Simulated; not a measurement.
Reaction (ligand exchange at the Si–C bond): `OC(F)[SiH](F)F` + NH₃ → `N[SiH](F)F` + `OCF`

Program: an electronic-structure code. Geometries: PBE0-D4/def2-TZVP. ΔE: electronic, gas phase. CBS: MP2 limit from def2 TZ/QZ plus the TZ coupled-cluster correction, frozen cores. This one scheme is used for every species. DFT in def2-TZVPP. B3LYP here is the variant with VWN-RPA as its local correlation; programs differ in this. One conformer a species, not always the lowest.

```
             level  ΔE (kJ/mol)  difference from CCSD(T)/CBS
            PBE-D4        -93.7                         11.7
         r2SCAN-D4       -103.6                          1.8
           PBE0-D4       -101.9                          3.5
          B3LYP-D4       -102.2                          3.2
           ωB97X-V       -102.8                          2.6
           ωB97M-V       -103.3                          2.1
            B2PLYP       -107.7                         -2.3
               PBE        -96.0                          9.4
            r2SCAN       -104.3                          1.1
              PBE0       -104.0                          1.4
             B3LYP       -105.7                         -0.3
     HF/def2-TZVPP       -122.0                        -16.6
    MP2/def2-TZVPP       -110.0                         -4.6
SCS-MP2/def2-TZVPP       -109.9                         -4.5
   CCSD/def2-TZVPP       -108.5                         -3.1
CCSD(T)/def2-TZVPP       -106.0                         -0.6
     HF/def2-QZVPP       -122.7                        -17.3
    MP2/def2-QZVPP       -109.9                         -4.5
SCS-MP2/def2-QZVPP       -109.9                         -4.5
      HF/CBS(def2)       -122.8                        -17.4
     MP2/CBS(def2)       -109.5                         -4.1
    CCSD/CBS(def2)       -107.9                         -2.5
       CCSD(T)/CBS       -105.4                            0
```

Largest T1 diagnostic among the species: 0.012.

The D4 term adds +3.5 kJ/mol with B3LYP and +2.1 kJ/mol with PBE0; it sums over pairs of atoms, weighted by their polarisabilities, and B3LYP, whose exchange is more repulsive, gets the larger term. From PBE to PBE0 (25 % exact exchange), in def2-TZVPP and without D4, ΔE moves by −7.9 kJ/mol.

CCSD(T)/CBS has its own doubt, a few kJ/mol and more with outer-core shells, so smaller differences from it don't rank the levels.

Wall-clock times of runs on species here (4 to 9 atoms): PBE-D4/def2-TZVPP single point (4 runs), 0.85 to 2.4 s each on 2 to 4 threads; B3LYP-D4/def2-TZVPP single point (4 runs), 0.83 to 4 s each on 2 to 4 threads; r2SCAN-D4/def2-TZVPP single point (4 runs), 1.4 to 4.1 s each on 2 to 4 threads; wB97M-V/def2-TZVPP single point (4 runs), 1.9 to 11 s each on 2 to 4 threads; PBE0-D4/def2-TZVP relaxation (4 runs), 2.4 to 34 s each on 2 to 4 threads; PBE0-D4/def2-TZVP vibrational analysis (3 runs), 7.5 to 71 s each on 2 threads. They ran on AMD EPYC 7R13 or Arm Neoverse V1 (where recorded). Some hosts were shared, and the program was a development build.
